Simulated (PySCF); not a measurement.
**Radial density of Np²⁺ (neptunium, charge +2)**

r2SCAN, [Rn] 5f4 7s1, one real determinant (an excited configuration). All numbers are calculated (PySCF 2.14, scalar relativity by spin-free X2C-1e, in cc-pVDZ-X2C (9s8p6d4f1g, 100 functions)).

| r (bohr) | 4πr²ρ (e/bohr) | 4πr²(ρα − ρβ) |
| --- | --- | --- |
| 0.0110 | 132.3 | 0.0015 |
| 0.0184 | 118.6 | 0.0014 |
| 0.0310 | 165.9 | 0.0076 |
| 0.0521 | 169.6 | 0.0039 |
| 0.0877 | 153.5 | 0.0672 |
| 0.147 | 151.6 | 0.4185 |
| 0.248 | 119.6 | 0.8092 |
| 0.417 | 74.57 | 0.0286 |
| 0.702 | 38.64 | 1.9746 |
| 1.18 | 15.68 | 3.3785 |
| 1.99 | 5.431 | 1.0300 |
| 3.34 | 0.6641 | 0.4364 |
| 5.62 | 0.08314 | 0.0827 |
| 9.45 | 0.0004531 | 0.0004 |

Densities and radii are taken from the X2C orbitals without a picture-change correction, which distorts them close to the nucleus.

⟨L²⟩ = 34.02 against 42 for a pure I term, so this real determinant mixes terms. Spin-orbit coupling, absent here, splits the open shell strongly.
